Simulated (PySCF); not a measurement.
Inner-shell spinors of the heavy atoms in `[H][In]([H])([H])<-[OH2]`, H5InO

Geometry:
| atom | x (Å) | y (Å) | z (Å) |
| --- | --- | --- | --- |
| In1 | 0.085 | -0.133 | -1.091 |
| O2 | 0.091 | -0.126 | 1.324 |
| H3 | -0.802 | -0.151 | 1.689 |
| H4 | 0.499 | 0.665 | 1.698 |
| H5 | 1.814 | -0.094 | -1.250 |
| H6 | -0.802 | 1.365 | -1.220 |
| H7 | -0.793 | -1.627 | -1.219 |

Level of theory for the core levels: PBE0/pcJ-1 (dyall-v2z on In), no solvent, Gaussian nuclear model, PBE0-D3(BJ)/def2-SVP geometry (PySCF integrals, density fitting).

Spinor energies are not binding energies: they lack relaxation and carry the functional's self-interaction error, while the splittings of deep shells compare well with spectra.

(1) List the spinor energies −ε of In1 between 25 eV and 9 keV with their spin–orbit splittings (spin–orbit X2C-1e with SNSO screening).

(2) What binding energies does ΔSCF with one localised hole give?

Results:

(1) 
```tsv
shell	−ε (eV)	splitting (eV)
2s	4184.3	
2p1/2	3898.9	210.49
2p3/2	3688.4	
3s	803.6	
3p1/2	688.2	38.46
3p3/2	649.7	
3d3/2	446.3	7.75
3d5/2	438.5	
4s	125.33	
4p1/2	87.13	6.75
4p3/2	80.38
```

(2) 
```
atom   line  binding energy (eV)  −ε less binding energy (eV)  partner line (eV)
 In1  3d5/2               448.73                       -10.23       3d3/2 456.49
```

−ε falls short of the binding energy where the functional's self-interaction lifts the orbital by more than relaxation lowers the ion. The partner line adds the orbital splitting. Absolute values are off by a few eV, shifts between compounds are better.

The PySCF run behind this (7 atoms in its input) took 28 s of wall time on one thread of Arm Neoverse V2, with a peak memory of 0.86 GiB. The host was shared, so the time is rough.
